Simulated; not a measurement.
Values are calculated unless marked as measured or tabulated.
Yb4+, configuration [Kr] 4d10 4f12 5s2 5p5.5 6p0.5 (fractional occupations, a model configuration).

Code: a radial shooting solver on a logarithmic mesh with Libxc functionals. Model: Dirac Kohn-Sham, LDA (Slater exchange, Perdew-Wang correlation), spin-unpolarised, spherical densities, point nucleus; open shells fill j = l - 1/2 first.

Energy parts (hartree):
total: -14063.1279
kinetic: 15624.0937
electron-nucleus: -34794.1213
Hartree: 5390.6109
exchange-correlation: -283.7112

Orbitals (lengths in bohr, moments of r in powers of bohr; r(max) is where P^2 peaks):
[
 {"orbital": "1s1/2", "occ.": "2", "eigenvalue (hartree)": "-2248.101", "<1/r>": "80.61", "<r>": "0.01967", "r(max)": "0.01238"},
 {"orbital": "2s1/2", "occ.": "2", "eigenvalue (hartree)": "-382.5331", "<1/r>": "19.46", "<r>": "0.08279", "r(max)": "0.07081"},
 {"orbital": "2p1/2", "occ.": "2", "eigenvalue (hartree)": "-365.0613", "<1/r>": "19.43", "<r>": "0.06875", "r(max)": "0.05297"},
 {"orbital": "2p3/2", "occ.": "4", "eigenvalue (hartree)": "-326.6277", "<1/r>": "16.68", "<r>": "0.07625", "r(max)": "0.05940"},
 {"orbital": "3s1/2", "occ.": "2", "eigenvalue (hartree)": "-87.95100", "<1/r>": "7.128", "<r>": "0.2165", "r(max)": "0.1999"},
 {"orbital": "3p1/2", "occ.": "2", "eigenvalue (hartree)": "-80.23042", "<1/r>": "7.046", "<r>": "0.2062", "r(max)": "0.1876"},
 {"orbital": "3p3/2", "occ.": "4", "eigenvalue (hartree)": "-72.07705", "<1/r>": "6.340", "<r>": "0.2203", "r(max)": "0.2009"},
 {"orbital": "3d3/2", "occ.": "4", "eigenvalue (hartree)": "-58.89940", "<1/r>": "6.231", "<r>": "0.1936", "r(max)": "0.1580"},
 {"orbital": "3d5/2", "occ.": "6", "eigenvalue (hartree)": "-57.11704", "<1/r>": "6.060", "<r>": "0.1979", "r(max)": "0.1617"},
 {"orbital": "4s1/2", "occ.": "2", "eigenvalue (hartree)": "-19.06314", "<1/r>": "2.993", "<r>": "0.4872", "r(max)": "0.4554"},
 {"orbital": "4p1/2", "occ.": "2", "eigenvalue (hartree)": "-15.93844", "<1/r>": "2.884", "<r>": "0.4946", "r(max)": "0.4565"},
 {"orbital": "4p3/2", "occ.": "4", "eigenvalue (hartree)": "-14.07421", "<1/r>": "2.637", "<r>": "0.5268", "r(max)": "0.4850"},
 {"orbital": "4d3/2", "occ.": "4", "eigenvalue (hartree)": "-8.92339", "<1/r>": "2.420", "<r>": "0.5503", "r(max)": "0.4850"},
 {"orbital": "4d5/2", "occ.": "6", "eigenvalue (hartree)": "-8.58191", "<1/r>": "2.360", "<r>": "0.5615", "r(max)": "0.4942"},
 {"orbital": "5s1/2", "occ.": "2", "eigenvalue (hartree)": "-3.93239", "<1/r>": "1.160", "<r>": "1.158", "r(max)": "1.049"},
 {"orbital": "5p1/2", "occ.": "2", "eigenvalue (hartree)": "-3.02206", "<1/r>": "1.043", "<r>": "1.271", "r(max)": "1.129"},
 {"orbital": "5p3/2", "occ.": "3.5", "eigenvalue (hartree)": "-2.74693", "<1/r>": "0.9624", "<r>": "1.359", "r(max)": "1.207"},
 {"orbital": "4f5/2", "occ.": "6", "eigenvalue (hartree)": "-2.27360", "<1/r>": "1.862", "<r>": "0.6884", "r(max)": "0.4732"},
 {"orbital": "4f7/2", "occ.": "6", "eigenvalue (hartree)": "-2.21903", "<1/r>": "1.837", "<r>": "0.6987", "r(max)": "0.4783"},
 {"orbital": "5d3/2", "occ.": "0", "eigenvalue (hartree)": "-1.52902", "<1/r>": "0.7170", "<r>": "1.784", "r(max)": "1.516"},
 {"orbital": "5d5/2", "occ.": "0", "eigenvalue (hartree)": "-1.49928", "<1/r>": "0.7019", "<r>": "1.818", "r(max)": "1.547"},
 {"orbital": "6s1/2", "occ.": "0", "eigenvalue (hartree)": "-1.33134", "<1/r>": "0.4942", "<r>": "2.622", "r(max)": "2.450"},
 {"orbital": "6p1/2", "occ.": "0.5", "eigenvalue (hartree)": "-1.08854", "<1/r>": "0.4376", "<r>": "2.957", "r(max)": "2.770"},
 {"orbital": "6p3/2", "occ.": "0", "eigenvalue (hartree)": "-1.03294", "<1/r>": "0.4156", "<r>": "3.104", "r(max)": "2.927"}
]

The highest occupied level is 6p1/2 at -29.621 eV. The configuration is held as typed, so some empty levels lie below it. The density falls to 0.001 e/bohr^3 at r = 3.60 bohr. Summed over all electrons, <r^2> = 33.03 bohr^2, which gives a Langevin (diamagnetic) susceptibility term of -26.2 x 10^-6 cm^3/mol.

Timing: the calculation behind this took 0.21 s of wall time on one thread (processor not recorded).
